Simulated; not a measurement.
The numbers below are computed, except where a source is named.
Question: Neutral roentgenium, [Rn] 5f14 6d10 7s1. Code: a radial shooting solver on a logarithmic mesh with Libxc functionals. Model: non-relativistic Kohn-Sham, r2SCAN, spin-polarised, spherical densities, point nucleus; meta-GGA in the generalised Kohn-Sham scheme. Every spin shell is full or empty, so the densities are truly spherical. Functionals are evaluated on that one density, not self-consistently. Rank these exchange functionals by their error against the exact value of the orbitals, and give that value: LDA, B88, PBE, PBEsol, revPBE, RPBE, WC, AM05, G96, APBE, TPSS, MS2, TASK, MVS.

Answer: Exact: -586.990 hartree. From best to worst, with 100 (|E| - |E exact|)/|E exact| (equal figures are ties): MVS +0.01, B88 +0.01, APBE +0.15, RPBE -0.27, revPBE -0.30, PBE -0.36, G96 +0.44, TPSS -0.53, WC -0.57, MS2 -0.71, PBEsol -1.60, TASK -1.62, AM05 -3.16, LDA -3.31.

Cost: the calculation behind this took 0.57 s of wall time on one thread (processor not recorded).
